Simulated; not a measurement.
The numbers below are computed, except where a source is named.
Species: the nobelium ion No4+. Configuration: [Rn] 5f12. Level of theory: non-relativistic Kohn-Sham, MS2 meta-GGA, spin-polarised, spherical densities, point nucleus; open shells are filled with parallel spins first (spin-orbit coupling, left out, can overturn this in heavy ions); meta-GGA in the generalised Kohn-Sham scheme; relativity is left out, which matters for an element this heavy (a radial shooting solver on a logarithmic mesh with Libxc functionals).

Radial electron density D(r) = 4 pi r^2 rho(r):

| r (bohr) | D(r) (e/bohr) | spin D(r) |
|---|---|---|
| 0.001835 | 22.38 | -0.00000963 |
| 0.002448 | 35.14 | -0.0000152 |
| 0.003291 | 53.52 | -0.0000232 |
| 0.004389 | 76.24 | -0.0000335 |
| 0.005901 | 101.7 | -0.0000465 |
| 0.007871 | 122.7 | -0.0000618 |
| 0.01058 | 132.9 | -0.0000855 |
| 0.01423 | 129.3 | -0.000136 |
| 0.01898 | 124.2 | -0.000249 |
| 0.02551 | 138.2 | -0.000445 |
| 0.03403 | 172.6 | -0.000424 |
| 0.04575 | 193.6 | 0.00197 |
| 0.06102 | 177.4 | 0.0166 |
| 0.08203 | 171.1 | 0.0806 |
| 0.1103 | 192.6 | 0.270 |
| 0.1471 | 165.6 | 0.598 |
| 0.1978 | 134.7 | 0.796 |
| 0.2638 | 148.9 | 0.424 |
| 0.3546 | 97.34 | -0.0111 |
| 0.473 | 53.06 | 0.832 |
| 0.636 | 56.69 | 2.41 |
| 0.855 | 36.68 | 2.53 |
| 1.14 | 18.64 | 1.41 |
| 1.533 | 10.07 | 0.419 |
| 2.045 | 3.482 | 0.0498 |
| 2.749 | 0.4976 | -0.00160 |
| 3.667 | 0.02590 | -0.000459 |
| 4.93 | 0.0002958 | -0.00000978 |

D(r) has 5 maxima, at r = 0.0112, 0.0457, 0.114, 0.258, 0.611 bohr, and minima at 0.0187, 0.0739, 0.193, 0.488 bohr, inside which lie 1.89, 11.36, 31.33, 61.92 electrons.

Timing: the calculation behind this took 0.2 s on one thread (processor not recorded).
